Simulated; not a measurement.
Reactions of `NC1=C([SiH2]F)N1`.

Calculated with an electronic-structure code (gas phase, PBE0-D4/def2-TZVP geometries, no zero-point term in ΔE). CCSD(T)/CBS adds triple-zeta CCSD(T) − MP2 to the extrapolated MP2 energy (def2 sets, frozen cores). This one scheme is used for every species, atoms too. For atomizations the MP2-based limit and the directly extrapolated one differ by several kJ/mol either way, and by 10 to 25 for some Ge, Se and Sn compounds, so smaller differences from it don't rank the levels. DFT in def2-TZVPP. Open shells (•) are unrestricted, without spin–orbit coupling. Spin–orbit coupling would lower the free atoms: a little for C, F, Si. Each species was taken in one conformer, which may not be the lowest.

| reaction | CCSD(T)/CBS(def2) (kJ/mol) |
| --- | --- |
| `NC1=C([SiH2]F)N1` + H₂ → `NC1=CN1` + `F[SiH3]` | 39 |
| `NC1=C([SiH2]F)N1` → `NC1=CN1` + `F[SiH]` | 260 |
| `NC1=C([SiH2]F)N1` + H₂O → `O[SiH2]F` + `NC1=CN1` | -53 |
| `NC1=C([SiH2]F)N1` + `NCF` → `FCN[SiH2]F` + `NC1=CN1` | ? |
| `NC1=C([SiH2]F)N1` → `CN1C=N[SiH]1F` | ? |
| `NC1=C([SiH2]F)N1` + `[SiH3]P` → `F[SiH2]P[SiH3]` + `NC1=CN1` | ? |
| `NC1=C([SiH2]F)N1` + `C[SiH2]F` → `F[SiH2]C[SiH2]F` + `NC1=CN1` | 47 |
| `NC1=C([SiH2]F)N1` → `N#CC(N)(F)[SiH3]` | -7 |
| `NC1=C([SiH2]F)N1` + `C[SiH2]N` → `C[SiH2]N[SiH2]F` + `NC1=CN1` | -28 |
| `NC1=C([SiH2]F)N1` → 2 C• + F• + 5 H• + 2 N• + Si• | 4151 |

**Question.** Fill in the missing values. (Estimate.)

**Answer.** Computed: `NC1=C([SiH2]F)N1` + `NCF` → `FCN[SiH2]F` + `NC1=CN1`: -7.0 kJ/mol; `NC1=C([SiH2]F)N1` → `CN1C=N[SiH]1F`: -272.9 kJ/mol; `NC1=C([SiH2]F)N1` + `[SiH3]P` → `F[SiH2]P[SiH3]` + `NC1=CN1`: +30.4 kJ/mol.

Largest T1 diagnostic: 0.015, for `F[SiH]`.

Wall-clock times of runs on species here (2 to 13 atoms): PBE0-D4/def2-TZVPP single point (17 runs), 0.05 to 6 s each; PBE0-D4/def2-TZVP vibrational analysis (14 runs), 0.15 s to 3.6 min each. They ran on 2 to 4 threads of various AMD EPYC, Arm Neoverse and Intel Xeon processors (where recorded). Some hosts were shared, and the program was a development build.
